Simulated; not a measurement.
Ti(fmdH)3 (C₃H₉N₆Ti). Charge 0, multiplicity 2. Geometry r2SCAN-D4/def2-SVP; atoms count from 1.

Cartesian coordinates in Å:
```
Ti -0.016 -0.145 0.174
N 0.639 0.239 -1.814
C 0.160 1.473 -1.771
N -0.419 1.787 -0.622
H 1.075 -0.057 -2.680
H 0.238 2.181 -2.621
H -0.782 2.729 -0.531
N 1.208 -1.788 0.534
C 2.223 -0.983 0.851
N 1.900 0.277 1.061
H 1.440 -2.754 0.332
H 3.272 -1.347 0.884
H 2.679 0.922 1.144
N -1.972 -0.921 -0.285
C -2.380 -0.455 0.878
N -1.411 -0.085 1.716
H -2.696 -1.053 -0.984
H -3.454 -0.328 1.130
H -1.703 0.309 2.604
```

No other spin state of charge 0 was run.

Estimate the Mulliken populations from the PBE0/def2-TZVP orbitals of the program.


| atom | charge (e) | spin (α − β) | d electrons |
| --- | --- | --- | --- |
| Ti1 | 0.95 | 1.06 | 2.28 |
| N2 | -0.46 | -0.03 | – |
| C3 | 0.14 | 0.06 | – |
| N4 | -0.46 | -0.03 | – |
| H5 | 0.20 | 0.00 | – |
| H6 | 0.09 | 0.00 | – |
| H7 | 0.20 | 0.00 | – |
| N8 | -0.53 | -0.02 | – |
| C9 | 0.16 | 0.02 | – |
| N10 | -0.47 | -0.03 | – |
| H11 | 0.21 | 0.00 | – |
| H12 | 0.09 | 0.00 | – |
| H13 | 0.20 | 0.00 | – |
| N14 | -0.47 | -0.03 | – |
| C15 | 0.16 | 0.02 | – |
| N16 | -0.53 | -0.02 | – |
| H17 | 0.20 | 0.00 | – |
| H18 | 0.09 | 0.00 | – |
| H19 | 0.21 | 0.00 | – |
Mulliken values and Mayer orders depend strongly on the basis.

Where does the spin sit?

Summed by element: Ti 1.06, N -0.16, C 0.09, H 0.01, of 1 unpaired in all. Largest on single atoms: Ti1 1.06, C3 0.06, N4 -0.03.

And the Mayer bond orders between bonded heavy atoms (over 0.3)?

Ti1–N2 0.52 (2.13 Å); Ti1–N4 0.52 (2.13 Å); Ti1–N8 0.54 (2.08 Å); Ti1–N10 0.51 (2.15 Å); Ti1–N14 0.51 (2.15 Å); Ti1–N16 0.54 (2.08 Å); N2–C3 1.49 (1.32 Å); C3–N4 1.49 (1.32 Å); N8–C9 1.43 (1.33 Å); C9–N10 1.54 (1.32 Å); N14–C15 1.54 (1.32 Å); C15–N16 1.43 (1.33 Å).
